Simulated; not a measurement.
The numbers below are computed, except where a source is named.
Er+, 67 electrons, occupied as [Kr] 4d10 4f12 5p6 6s1 5f2 (not the ground configuration). Level of theory: scalar-relativistic Kohn-Sham, r2SCAN, spin-polarised, spherical densities, finite nucleus; open shells are filled with parallel spins first (spin-orbit coupling, left out, can overturn this in heavy ions); meta-GGA in the generalised Kohn-Sham scheme; Fermi nuclear charge, rms radius 5.2516 fm (a radial shooting solver on a logarithmic mesh with Libxc functionals).

X-ray form factor f0, the Fourier transform of the density (f0(0) = 67):

sin(theta)/lambda (1/angstrom)  f0 (electrons)
0.05                                    65.176
0.1                                     62.336
0.15                                    59.545
0.2                                     56.500
0.25                                    53.316
0.3                                     50.139
0.4                                     44.172
0.5                                     38.976
0.6                                     34.545
0.8                                     27.514
1                                       22.514
1.25                                    18.525
1.5                                     16.061
2                                       12.572

Timing: the calculation behind this needed 0.23 s on one thread (processor not recorded).
